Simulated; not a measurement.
Isolated molecules relaxed with PBE0-D4/def2-TZVP; ΔE leaves out vibrations. CCSD(T)/CBS is the MP2 limit (def2-TZVPP, def2-QZVPP) plus CCSD(T) − MP2 in def2-TZVPP, frozen cores. DFT in def2-TZVPP. B3LYP here is the variant with VWN-RPA as its local correlation; programs differ in this. One conformer a species, not always the lowest.

Consider the redistribution: `OB(O)O[SiH3]` + `C=CCO[SiH3]` → `C=CCOB(O)O` + disiloxane.

`OB(O)O[SiH3]`:

```xyz
10

O     0.167    1.476   -0.826
B     0.036    0.949    0.426
O     0.016    1.778    1.511
O    -0.071   -0.403    0.574
Si   -0.073   -1.603   -0.562
H     0.234    2.433   -0.818
H    -0.080    1.293    2.334
H    -1.212   -1.435   -1.499
H     1.203   -1.610   -1.319
H    -0.221   -2.878    0.180
```

`C=CCO[SiH3]`:

Cartesian coordinates in Å:
```
C 0.724 -2.277 -0.986
C -0.041 -1.561 -0.177
C -0.287 -0.102 -0.338
O -0.033 0.560 0.887
Si -0.197 2.187 1.055
H 0.854 -3.344 -0.851
H 1.249 -1.820 -1.820
H -0.550 -2.031 0.661
H -1.334 0.065 -0.635
H 0.350 0.299 -1.138
H -1.592 2.613 0.752
H 0.716 2.911 0.127
H 0.143 2.500 2.462
```

`C=CCOB(O)O`:

Z-matrix (Å, degrees):
```
C
C 1 1.489
O 1 1.420 2 109.5
H 1 1.095 2 110.3 3 -120.6
H 1 1.096 2 110.2 3 120.6
C 2 1.324 1 124.1 3 127.3
H 2 1.088 1 115.6 3 -53.8
B 3 1.362 1 121.2 2 152.8
H 6 1.084 2 121.7 1 177.8
H 6 1.086 2 121.3 1 -1.9
O 8 1.368 3 119.4 1 179.3
O 8 1.366 3 120.9 1 -0.8
H 11 0.960 8 111.8 3 -0.2
H 12 0.960 8 111.8 3 -179.2
```

`[SiH3]O[SiH3]`:

Cartesian coordinates in Å:
```
Si 0.578 -0.726 -1.265
O -0.275 -0.399 0.089
Si -0.620 0.665 1.279
H 0.247 0.257 -2.330
H 0.222 -2.092 -1.720
H 2.036 -0.659 -0.982
H -1.618 0.044 2.183
H -1.179 1.916 0.703
H 0.611 0.994 2.045
```

```
             level  ΔE (kJ/mol)  difference from CCSD(T)/CBS
            PBE-D4        -11.8                          2.7
         r2SCAN-D4        -13.3                          1.2
           PBE0-D4        -13.4                          1.1
          B3LYP-D4        -13.8                          0.7
           ωB97X-V        -14.0                          0.5
            B2PLYP        -14.6                         -0.1
            r2SCAN        -13.4                          1.1
              PBE0        -13.8                          0.7
             B3LYP        -14.7                         -0.2
     HF/def2-TZVPP        -17.1                         -2.6
    MP2/def2-TZVPP        -14.1                          0.4
SCS-MP2/def2-TZVPP        -14.7                         -0.2
   CCSD/def2-TZVPP        -14.9                         -0.4
    MP2/def2-QZVPP        -14.5                          0.0
      HF/CBS(def2)        -17.7                         -3.2
    CCSD/CBS(def2)        -15.2                         -0.7
       CCSD(T)/CBS        -14.5                            0
```

Largest T1 diagnostic among the species: 0.012.

CCSD(T)/CBS has its own doubt, a few kJ/mol and more with outer-core shells, so smaller differences from it don't rank the levels.

Wall-clock times of runs on species here (9 to 14 atoms): PBE0-D4/def2-TZVPP single point (4 runs), 1.2 to 3.2 s each on 2 to 4 threads, plus one NVIDIA H100 GPU for one of the runs; B3LYP-D4/def2-TZVPP single point (4 runs), 1.9 to 5.5 s each on 2 to 4 threads, plus one NVIDIA H100 GPU for one of the runs; r2SCAN-D4/def2-TZVPP single point (4 runs), 2 to 5.5 s each on 2 to 4 threads, plus one NVIDIA H100 GPU for one of the runs; MP2/def2-QZVPP single point (4 runs), 4.1 to 29 s each on 2 to 4 threads, plus one NVIDIA H100 GPU for one of the runs; PBE0-D4/def2-TZVP relaxation (4 runs), 6.5 to 25 s each on 2 to 4 threads, plus one NVIDIA H100 GPU for one of the runs; PBE0-D4/def2-TZVP vibrational analysis (3 runs), 40 s to 3.1 min each on 4 threads. They ran on various AMD EPYC and Arm Neoverse processors (where recorded). Some hosts and some GPUs were shared with other jobs. The program was a development build.
